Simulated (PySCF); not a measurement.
PySCF input for AsH2, SMILES [AsH2], multiplicity 2, r2SCAN/def2-TZVPD. Coordinates come from a PBE0-D3(BJ)/def2-TZVPD optimisation. The isomer is the one that the SMILES or the coordinates give; other isomers of the formula were not compared.

```python
import numpy as np
from pyscf import gto, scf, dft, lo
from pyscf.data import radii
from pyscf.prop.polarizability import uks as pol

mol = gto.M(
    atom='''
    As    0.00000000   -0.00000000    0.06125498
    H     0.00000000   -1.08649516   -1.01070714
    H     0.00000000    1.08649524   -1.01070707
    ''',
    basis='def2-TZVPD',
    charge=0,
    spin=1,
    max_memory=1600,
    verbose=4,
)
mf = dft.UKS(mol, xc='r2scan').density_fit(auxbasis='def2-universal-jkfit')
mf.grids.level = 4
mf.conv_tol = 1e-10
mf.max_cycle = 100
mf.kernel()
fine, coarse = mf.grids, dft.Grids(mol).set(level=1).build(with_non0tab=True)
for _ in range(3):  # follow internal instabilities
    mf.grids = coarse
    mo, _, stable, _ = mf.stability(return_status=True, nroots=4)
    mf.grids = fine
    if stable:
        break
    mf.kernel(mf.make_rdm1(mo, mf.mo_occ))
mf.analyze()

dm = mf.make_rdm1()
dma, dmb = (dm[0], dm[1]) if dm.ndim == 3 else (dm / 2, dm / 2)
S, Zs, sl = mol.intor('int1e_ovlp'), mol.atom_charges(), mol.aoslice_by_atom()[:, 2:]
def atom_sum(d, blocks=sl):
    return np.array([d[p0:p1].sum() for p0, p1 in blocks])
pop = {'Mulliken': (atom_sum(np.diag(dma @ S)), atom_sum(np.diag(dmb @ S)))}
for name, c in (('lowdin', lo.orth_ao(mol, 'lowdin', pre_orth_ao=None)), ('meta_lowdin', lo.orth_ao(mol, 'meta_lowdin'))):
    c = S @ c
    pop[name] = (atom_sum(np.diag(c.T @ dma @ c)), atom_sum(np.diag(c.T @ dmb @ c)))

for name, (a, b) in pop.items():
    print(name, 'charges', (Zs - a - b).round(4), 'spin', (a - b).round(4))
PS, RS = (dma + dmb) @ S, (dma - dmb) @ S
mayer = np.array([[(PS[a:b, c:d] * PS[c:d, a:b].T + RS[a:b, c:d] * RS[c:d, a:b].T).sum() for c, d in sl] for a, b in sl])
c = S @ lo.orth_ao(mol, 'lowdin', pre_orth_ao=None)
wa, wb = c.T @ dma @ c, c.T @ dmb @ c
wiberg = np.array([[2 * (wa[a:b, e:f]**2 + wb[a:b, e:f]**2).sum() for e, f in sl] for a, b in sl])
for i in range(mol.natm):
    for j in range(i):
        if max(mayer[i, j], wiberg[i, j]) > 0.1:
            print(f'bond order {mol.atom_symbol(j)}{j + 1}-{mol.atom_symbol(i)}{i + 1}: Mayer {mayer[i, j]:.3f}, Wiberg (Lowdin) {wiberg[i, j]:.3f}')
# multipoles about the centre of nuclear charge
Zn = np.array([gto.charge(mol.atom_pure_symbol(i)) for i in range(mol.natm)])
O = Zn @ mol.atom_coords() / Zn.sum()
R = mol.atom_coords() - O
with mol.with_common_orig(O):
    r, rr = mol.intor('int1e_r'), mol.intor('int1e_rr').reshape(3, 3, mol.nao, mol.nao)
dip = (Zs @ R - np.einsum('xij,ij->x', r, dma + dmb)) * 2.541746473
q2 = np.einsum('a,ax,ay->xy', Zs, R, R) - np.einsum('xyij,ij->xy', rr, dma + dmb)
quad = (1.5 * q2 - 0.5 * np.trace(q2) * np.eye(3)) * 1.3450342
print('dipole / D', dip.round(4), 'traceless quadrupole (Buckingham) / D A', quad.round(4))
# charges fitted to the electrostatic potential on shells of 1.4 to 2.0 van der Waals radii
rv = radii.VDW[Zn]
leb = dft.LebedevGrid.MakeAngularGrid(50)[:, :3]
pts = np.vstack([p for s in (1.4, 1.6, 1.8, 2.0) for i in range(mol.natm) for p in [mol.atom_coord(i) + s * rv[i] * leb]
                 for p in [p[(np.linalg.norm(p[:, None] - mol.atom_coords(), axis=2) >= s * rv - 1e-6).all(1)]]])
A = 1 / np.linalg.norm(pts[:, None] - mol.atom_coords(), axis=2)
V = A @ Zs - np.hstack([np.einsum('gij,ij->g', mol.intor('int1e_grids', grids=p), dma + dmb) for p in np.array_split(pts, 40)])
n = mol.natm
esp = np.linalg.solve(np.block([[A.T @ A, np.ones((n, 1))], [np.ones((1, n)), np.zeros((1, 1))]]), np.r_[A.T @ V, mol.charge])[:n]
print('ESP charges', esp.round(4))
p = pol.Polarizability(mf)
p.max_cycle_cphf = 60
try:
    alpha = p.polarizability()
except RuntimeError as err:
    print('polarisability failed:', err)
```

Output:

```
PySCF version 2.14.0

[INPUT] verbose = 4
[INPUT] num. atoms = 3
[INPUT] num. electrons = 35
[INPUT] charge = 0
[INPUT] spin (= nelec alpha-beta = 2S) = 1
[INPUT] symmetry False subgroup None
[INPUT] Mole.unit = angstrom
[INPUT] Symbol           X                Y                Z      unit          X                Y                Z       unit  Magmom
[INPUT]  1 As     0.000000000000   0.000000000000   0.061254980000 AA    0.000000000000   0.000000000000   0.115755135966 Bohr   0.0
[INPUT]  2 H      0.000000000000  -1.086495160000  -1.010707140000 AA    0.000000000000  -2.053178288065  -1.909959686742 Bohr   0.0
[INPUT]  3 H      0.000000000000   1.086495240000  -1.010707070000 AA    0.000000000000   2.053178439244  -1.909959554462 Bohr   0.0

nuclear repulsion = 23.1261983608698
number of shells = 28
number of NR pGTOs = 131
number of NR cGTOs = 72
basis = def2-TZVPD
ecp = {}


[settings echo left out]
init E= -2236.17073751214
  alpha nocc = 18  HOMO = -0.215911982918485  LUMO = -0.0306188747166951
  beta  nocc = 17  HOMO = -0.314849687002995  LUMO = -0.215911982918486

WARN: HOMO -0.215911982918485 >= LUMO -0.215911982918486

cycle= 1 E= -2237.01445456387  delta_E= -0.844  |g|= 0.28  |ddm|= 1.08
  alpha nocc = 18  HOMO = -0.223464289060495  LUMO = 0.00630297023272508
  beta  nocc = 17  HOMO = -0.270283112325435  LUMO = -0.143011849843018
  HOMO = -0.22346428906  LUMO = -0.143011849843  gap/eV = 2.18922
cycle= 2 E= -2237.01762244764  delta_E= -0.00317  |g|= 0.266  |ddm|= 0.24
  alpha nocc = 18  HOMO = -0.21960196482735  LUMO = 0.00730166631308737
  beta  nocc = 17  HOMO = -0.267541844554938  LUMO = -0.135262220542254
  HOMO = -0.219601964827  LUMO = -0.135262220542  gap/eV = 2.29500
cycle= 3 E= -2237.02613509927  delta_E= -0.00851  |g|= 0.0192  |ddm|= 0.121
  alpha nocc = 18  HOMO = -0.227290515528413  LUMO = 0.00160109641132511
  beta  nocc = 17  HOMO = -0.274936477678822  LUMO = -0.139032882617331
  HOMO = -0.227290515528  LUMO = -0.139032882617  gap/eV = 2.40161
cycle= 4 E= -2237.02626482484  delta_E= -0.00013  |g|= 0.00861  |ddm|= 0.0323
  alpha nocc = 18  HOMO = -0.225798389219994  LUMO = 0.0024075323593431
  beta  nocc = 17  HOMO = -0.273338546877452  LUMO = -0.136152234147584
  HOMO = -0.22579838922  LUMO = -0.136152234148  gap/eV = 2.43940
cycle= 5 E= -2237.02631229091  delta_E= -4.75e-05  |g|= 0.00193  |ddm|= 0.0132
  alpha nocc = 18  HOMO = -0.225693638858155  LUMO = 0.00257230256294338
  beta  nocc = 17  HOMO = -0.273197267624411  LUMO = -0.135730736080882
  HOMO = -0.225693638858  LUMO = -0.135730736081  gap/eV = 2.44802
cycle= 6 E= -2237.02631550531  delta_E= -3.21e-06  |g|= 0.000417  |ddm|= 0.00252
  alpha nocc = 18  HOMO = -0.225752727257133  LUMO = 0.00257075307600108
  beta  nocc = 17  HOMO = -0.273180365708555  LUMO = -0.135708298705342
  HOMO = -0.225752727257  LUMO = -0.135708298705  gap/eV = 2.45023
cycle= 7 E= -2237.02631568682  delta_E= -1.82e-07  |g|= 0.000101  |ddm|= 0.000733
  alpha nocc = 18  HOMO = -0.225750565355347  LUMO = 0.00255705502988857
  beta  nocc = 17  HOMO = -0.273201879776302  LUMO = -0.135706794567051
  HOMO = -0.225750565355  LUMO = -0.135706794567  gap/eV = 2.45022
cycle= 8 E= -2237.0263157069  delta_E= -2.01e-08  |g|= 2.39e-05  |ddm|= 0.000291
  alpha nocc = 18  HOMO = -0.225752567491167  LUMO = 0.00256026815644539
  beta  nocc = 17  HOMO = -0.273201478276891  LUMO = -0.135707939665409
  HOMO = -0.225752567491  LUMO = -0.135707939665  gap/eV = 2.45024
cycle= 9 E= -2237.02631570839  delta_E= -1.48e-09  |g|= 3.2e-06  |ddm|= 9.89e-05
  alpha nocc = 18  HOMO = -0.225752529657589  LUMO = 0.00256035311102387
  beta  nocc = 17  HOMO = -0.273201419628058  LUMO = -0.135707662366727
  HOMO = -0.225752529658  LUMO = -0.135707662367  gap/eV = 2.45025
cycle= 10 E= -2237.02631570841  delta_E= -2.18e-11  |g|= 4.39e-07  |ddm|= 1.47e-05
  alpha nocc = 18  HOMO = -0.225752493744215  LUMO = 0.00256031392830636
  beta  nocc = 17  HOMO = -0.273201431811075  LUMO = -0.135707638976141
  HOMO = -0.225752493744  LUMO = -0.135707638976  gap/eV = 2.45025
Extra cycle  E= -2237.02631570841  delta_E= -5.91e-12  |g|= 2.67e-07  |ddm|= 1.23e-06
converged SCF energy = -2237.02631570841  <S^2> = 0.75668859  2S+1 = 2.0066774
tot grids = 12280
uhf_internal: lowest eigs of H = [0.21399604 0.33536271 0.3504406  0.40055201]
<class 'pyscf.df.df_jk.DFUKS'> wavefunction is stable in the internal stability analysis
**** SCF Summaries ****
Total Energy =                       -2237.026315708413222
Nuclear Repulsion Energy =              23.126198360869793
One-electron Energy =                -3161.599421235802765
Two-electron Energy =                  901.446907166519736
Two-electron Coulomb Energy =          985.210481631575135
DFT Exchange-Correlation Energy =      -83.763574465055399
HOMO-LUMO gap [eV] =                     2.450245302208896
**** MO energy ****
                             alpha | beta                alpha | beta
MO #1   energy= -425.259033521487  | -425.256944858506  occ= 1 | 1
[...]
MO #59  energy= 2.04805806485311   | 2.03764448101205   occ= 0 | 0
MO #60  energy= 2.30422391954258   | 2.30195856695972   occ= 0 | 0
MO #61  energy= 2.30643286133266   | 2.31164791819075   occ= 0 | 0
MO #62  energy= 2.3391242113564    | 2.34163544162333   occ= 0 | 0
MO #63  energy= 2.55259667681562   | 2.5459617179508    occ= 0 | 0
MO #64  energy= 2.61585842945253   | 2.61112845991921   occ= 0 | 0
MO #65  energy= 2.87283273838407   | 2.8687701491269    occ= 0 | 0
MO #66  energy= 3.05172441032795   | 3.0489668050138    occ= 0 | 0
MO #67  energy= 3.27027336507579   | 3.26929465329663   occ= 0 | 0
MO #68  energy= 3.27158728722853   | 3.27495263042048   occ= 0 | 0
MO #69  energy= 3.27877345522339   | 3.28511281103416   occ= 0 | 0
MO #70  energy= 3.31659986239884   | 3.30704810248024   occ= 0 | 0
MO #71  energy= 3.66748006319417   | 3.66862339867051   occ= 0 | 0
MO #72  energy= 6.08862474011845   | 6.09391788146007   occ= 0 | 0

To work with the spin densities directly, `use mulliken_meta_spin()` only printing them here.

 ** Mulliken spin pop alpha/beta on meta-lowdin orthogonal AOs **
 ** Mulliken Spin Density (per AO)  **
spin_pop of  0 As 1s       -0.00000
spin_pop of  0 As 2s       -0.00000
spin_pop of  0 As 3s        0.00004
spin_pop of  0 As 4s        0.02434
spin_pop of  0 As 5s       -0.00052
spin_pop of  0 As 6s        0.00015
spin_pop of  0 As 7s       -0.00000
spin_pop of  0 As 2px       0.00000
spin_pop of  0 As 2py       0.00000
spin_pop of  0 As 2pz       0.00000
spin_pop of  0 As 3px       0.00006
spin_pop of  0 As 3py      -0.00000
spin_pop of  0 As 3pz      -0.00000
spin_pop of  0 As 4px       0.99659
spin_pop of  0 As 4py       0.02618
spin_pop of  0 As 4pz       0.00231
spin_pop of  0 As 5px       0.00030
spin_pop of  0 As 5py      -0.00022
spin_pop of  0 As 5pz       0.00009
spin_pop of  0 As 6px      -0.00001
spin_pop of  0 As 6py      -0.00021
spin_pop of  0 As 6pz      -0.00008
spin_pop of  0 As 3dxy     -0.00013
spin_pop of  0 As 3dyz     -0.00001
spin_pop of  0 As 3dz^2    -0.00005
spin_pop of  0 As 3dxz     -0.00012
spin_pop of  0 As 3dx2-y2   -0.00014
spin_pop of  0 As 4dxy      0.00011
spin_pop of  0 As 4dyz      0.00095
spin_pop of  0 As 4dz^2     0.00124
spin_pop of  0 As 4dxz      0.00217
spin_pop of  0 As 4dx2-y2    0.00008
spin_pop of  0 As 5dxy      0.00001
spin_pop of  0 As 5dyz     -0.00008
spin_pop of  0 As 5dz^2     0.00007
spin_pop of  0 As 5dxz      0.00012
spin_pop of  0 As 5dx2-y2   -0.00001
spin_pop of  0 As 6dxy      0.00000
spin_pop of  0 As 6dyz     -0.00001
spin_pop of  0 As 6dz^2     0.00001
spin_pop of  0 As 6dxz      0.00000
spin_pop of  0 As 6dx2-y2   -0.00001
spin_pop of  0 As 7dxy      0.00000
spin_pop of  0 As 7dyz     -0.00000
spin_pop of  0 As 7dz^2    -0.00000
spin_pop of  0 As 7dxz      0.00000
spin_pop of  0 As 7dx2-y2    0.00000
spin_pop of  0 As 4f-3     -0.00015
spin_pop of  0 As 4f-2      0.00000
spin_pop of  0 As 4f-1     -0.00002
spin_pop of  0 As 4f+0      0.00004
spin_pop of  0 As 4f+1      0.00001
spin_pop of  0 As 4f+2     -0.00031
spin_pop of  0 As 4f+3      0.00000
spin_pop of  1 H 1s       -0.02686
spin_pop of  1 H 2s       -0.00006
spin_pop of  1 H 3s        0.00014
spin_pop of  1 H 2px       0.00043
spin_pop of  1 H 2py       0.00007
spin_pop of  1 H 2pz      -0.00012
spin_pop of  1 H 3px       0.00001
spin_pop of  1 H 3py      -0.00002
spin_pop of  1 H 3pz      -0.00000
spin_pop of  2 H 1s       -0.02686
spin_pop of  2 H 2s       -0.00006
spin_pop of  2 H 3s        0.00014
spin_pop of  2 H 2px       0.00043
spin_pop of  2 H 2py       0.00007
spin_pop of  2 H 2pz      -0.00012
spin_pop of  2 H 3px       0.00001
spin_pop of  2 H 3py      -0.00002
spin_pop of  2 H 3pz      -0.00000
 ** Mulliken Spin Density (per atom)  **
spin density of  0 As =      1.05282
spin density of  1 H =     -0.02641
spin density of  2 H =     -0.02641
 ** Mulliken pop alpha/beta on meta-lowdin orthogonal AOs **
 ** Mulliken pop       alpha | beta **
pop of  0 As 1s        0.99999 | 0.99999
pop of  0 As 2s        0.99983 | 0.99983
pop of  0 As 3s        0.99945 | 0.99941
pop of  0 As 4s        0.88627 | 0.86193
pop of  0 As 5s        0.00170 | 0.00222
pop of  0 As 6s        0.00061 | 0.00046
pop of  0 As 7s        0.00024 | 0.00025
pop of  0 As 2px       0.99999 | 0.99998
pop of  0 As 2py       0.99999 | 0.99999
pop of  0 As 2pz       0.99999 | 0.99999
pop of  0 As 3px       0.99993 | 0.99988
pop of  0 As 3py       0.99991 | 0.99991
pop of  0 As 3pz       0.99992 | 0.99992
pop of  0 As 4px       0.99665 | 0.00006
pop of  0 As 4py       0.48556 | 0.45938
pop of  0 As 4pz       0.64355 | 0.64124
pop of  0 As 5px       0.00030 | 0.00000
pop of  0 As 5py       0.00505 | 0.00526
pop of  0 As 5pz       0.00238 | 0.00229
pop of  0 As 6px       0.00007 | 0.00008
pop of  0 As 6py       0.00149 | 0.00171
pop of  0 As 6pz       0.00053 | 0.00061
pop of  0 As 3dxy      0.99976 | 0.99989
pop of  0 As 3dyz      0.99969 | 0.99970
pop of  0 As 3dz^2     0.99979 | 0.99984
pop of  0 As 3dxz      0.99977 | 0.99989
pop of  0 As 3dx2-y2    0.99972 | 0.99987
pop of  0 As 4dxy      0.00020 | 0.00009
pop of  0 As 4dyz      0.00406 | 0.00311
pop of  0 As 4dz^2     0.00295 | 0.00172
pop of  0 As 4dxz      0.00226 | 0.00009
pop of  0 As 4dx2-y2    0.00184 | 0.00176
pop of  0 As 5dxy      0.00002 | 0.00001
pop of  0 As 5dyz      0.00021 | 0.00028
pop of  0 As 5dz^2     0.00010 | 0.00003
pop of  0 As 5dxz      0.00013 | 0.00000
pop of  0 As 5dx2-y2    0.00007 | 0.00007
pop of  0 As 6dxy      0.00001 | 0.00001
pop of  0 As 6dyz      0.00003 | 0.00004
pop of  0 As 6dz^2     0.00002 | 0.00001
pop of  0 As 6dxz      0.00001 | 0.00001
pop of  0 As 6dx2-y2    0.00004 | 0.00005
pop of  0 As 7dxy      0.00000 | 0.00000
pop of  0 As 7dyz      0.00001 | 0.00001
pop of  0 As 7dz^2     0.00000 | 0.00001
pop of  0 As 7dxz      0.00000 | 0.00000
pop of  0 As 7dx2-y2    0.00000 | 0.00000
pop of  0 As 4f-3      0.00001 | 0.00017
pop of  0 As 4f-2      0.00000 | 0.00000
pop of  0 As 4f-1      0.00000 | 0.00002
pop of  0 As 4f+0      0.00006 | 0.00003
pop of  0 As 4f+1      0.00001 | 0.00000
pop of  0 As 4f+2      0.00024 | 0.00055
pop of  0 As 4f+3      0.00000 | 0.00000
pop of  1 H 1s        0.47735 | 0.50421
pop of  1 H 2s        0.00262 | 0.00268
pop of  1 H 3s        0.00034 | 0.00020
pop of  1 H 2px       0.00044 | 0.00001
pop of  1 H 2py       0.00079 | 0.00071
pop of  1 H 2pz       0.00063 | 0.00075
pop of  1 H 3px       0.00001 | 0.00000
pop of  1 H 3py       0.00022 | 0.00024
pop of  1 H 3pz       0.00041 | 0.00041
pop of  2 H 1s        0.47735 | 0.50421
pop of  2 H 2s        0.00262 | 0.00268
pop of  2 H 3s        0.00034 | 0.00020
pop of  2 H 2px       0.00044 | 0.00001
pop of  2 H 2py       0.00079 | 0.00071
pop of  2 H 2pz       0.00063 | 0.00075
pop of  2 H 3px       0.00001 | 0.00000
pop of  2 H 3py       0.00022 | 0.00024
pop of  2 H 3pz       0.00041 | 0.00041
In total            18.00000 | 17.00000
 [note: PySCF takes these on meta-Lowdin orbitals]
 ** Mulliken atomic charges   ( Nelec_alpha | Nelec_beta ) **
charge of  0As =     -0.01599  (    17.03440     15.98158 )
charge of  1H =      0.00799  (     0.48280      0.50921 )
charge of  2H =      0.00799  (     0.48280      0.50921 )
Dipole moment(X, Y, Z, Debye):  0.00000,  0.00000, -0.30342
Mulliken charges [-0.2764  0.1382  0.1382] spin [ 1.143  -0.0715 -0.0715]
lowdin charges [ 0.5703 -0.2851 -0.2851] spin [0.8791 0.0604 0.0604]
meta_lowdin charges [-0.016  0.008  0.008] spin [ 1.0528 -0.0264 -0.0264]
bond order As1-H2: Mayer 0.923, Wiberg (Lowdin) 1.427
bond order As1-H3: Mayer 0.923, Wiberg (Lowdin) 1.427
bond order H2-H3: Mayer 0.003, Wiberg (Lowdin) 0.219
dipole / D [ 0.      0.     -0.3034] traceless quadrupole (Buckingham) / D A [[-0.2689 -0.     -0.    ]
 [-0.      1.1252  0.    ]
 [-0.      0.     -0.8562]]
ESP charges [-0.0625  0.0313  0.0313]
Isotropic polarizability 34.1094852217
Polarizability anisotropy 3.92282420326
```

The run converged.

Cost: roughly 50 core-seconds.
